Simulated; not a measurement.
Reactions of BrFHInO, SMILES `[OH][In]([F])[Br]`.

Computed with an electronic-structure code on PBE0-D4/def2-TZVP structures; ΔE is electronic, products minus reactants. CCSD(T)/CBS adds triple-zeta CCSD(T) − MP2 to the extrapolated MP2 energy (def2 sets, frozen cores). This one scheme is used for every species, atoms too. DFT in def2-TZVPP. Open shells (•) are unrestricted, without spin–orbit coupling. Spin–orbit coupling would lower the free atoms: a little for F. Elements past krypton have def2 core potentials. For Br, In outer-core shells are correlated without core-valence functions, so the limit isn't a true one: a few kJ/mol of doubt a bond, and 10 to 20 or more in all where bonds break to atoms. Scalar relativity is left out up to krypton. One conformer a species, not always the lowest.

```
                                                  reaction  CCSD(T)/CBS(def2) (kcal/mol)
    `[OH][In]([F])[Br]` + HBr → `[OH][In]([Br])[Br]` + H–F                         -20.4
      `[OH][In]([F])[Br]` + H–F → `[OH][In]([F])[F]` + HBr                          20.9
`[OH][In]([F])[Br]` + `CNC` → `C[N](C)[In]([OH])[F]` + HBr                             ?
     `[OH][In]([F])[Br]` + H₂S → `[OH][In]([F])[SH]` + HBr                           8.3
                `[OH][In]([F])[Br]` → F• + `[OH][In][Br]`•                         110.0
          `[OH][In]([F])[Br]` + H₂ → `[OH][InH][Br]` + H–F                             ?
   `[OH][In]([F])[Br]` + NH₃ → `[NH2][In]([OH])[Br]` + H–F                           7.7
     `[OH][In]([F])[Br]` + H₂O → `[OH][In]([OH])[F]` + HBr                          25.7
    `[OH][In]([F])[Br]` + HCl → `[OH][In]([Cl])[Br]` + H–F                             ?
```

Question: Fill in the missing values. (An estimate is asked.)

Answer: the program gave: `[OH][In]([F])[Br]` + `CNC` → `C[N](C)[In]([OH])[F]` + HBr: +27.5 kcal/mol; `[OH][In]([F])[Br]` + H₂ → `[OH][InH][Br]` + H–F: +5.8 kcal/mol; `[OH][In]([F])[Br]` + HCl → `[OH][In]([Cl])[Br]` + H–F: -15.3 kcal/mol.

Largest T1 diagnostic: 0.018, for `[OH][In][Br]`•.

Wall-clock times of runs on species here (2 to 13 atoms): PBE0-D4/def2-TZVPP single point (18 runs), 0.05 to 6 s each on 2 to 4 threads, plus one NVIDIA H100 GPU for one of the runs; PBE0-D4/def2-TZVP vibrational analysis (16 runs), 0.15 s to 2.3 min each on 2 to 4 threads, plus one NVIDIA H100 GPU for one of the runs. They ran on AMD EPYC 7R13 or Arm Neoverse V1 (where recorded). Some hosts and some GPUs were shared, and the program was a development build.
